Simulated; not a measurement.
Reaction (formal exchange of groups at a C–Al bond): `[CH3][Al]([CH3])[CH2]F` + `FCCI` → `CC(I)CF` + `[CH3][AlH][CH2]F`

Calculated with an electronic-structure code (gas phase, PBE0-D4/def2-TZVP geometries, no zero-point term in ΔE). CCSD(T)/CBS is the MP2 limit (def2-TZVPP, def2-QZVPP) plus CCSD(T) − MP2 in def2-TZVPP, frozen cores. Functionals use def2-TZVPP. B3LYP here is the variant with VWN-RPA as its local correlation; programs differ in this. def2 core potentials past Kr. For I outer-core shells are correlated without core-valence functions, which leaves a few kJ/mol of doubt a bond. One conformer a species, not always the lowest.

| species | B3LYP energy (Eh) |
| --- | --- |
| `[CH3][Al]([CH3])[CH2]F` | -461.53824 |
| `FCCI` | -476.34110 |
| `CC(I)CF` | -515.66982 |
| `[CH3][AlH][CH2]F` | -422.19091 |

(1) Work out ΔE.

Largest T1 diagnostic among the species: 0.010.

Results:

(1) ΔE = (-515.66982) + (-422.19091) − (-461.53824) − (-476.34110) = 0.01861 Eh = +48.9 kJ/mol. CCSD(T)/CBS gives +42.5 kJ/mol.

The D4 term adds −5.3 kJ/mol with B3LYP and −2.6 kJ/mol with PBE0; it sums over pairs of atoms, weighted by their polarisabilities, and B3LYP, whose exchange is more repulsive, gets the larger term.

Wall-clock times of runs on species here (8 to 13 atoms): PBE0-D4/def2-TZVPP single point (4 runs), 2.6 to 3.7 s each; PBE0-D4/def2-TZVP vibrational analysis (3 runs), 2.1 to 2.6 min each. They ran on 2 to 4 threads of Arm Neoverse V2 (where recorded). Some hosts were shared, so the times are rough. The program was a development build.
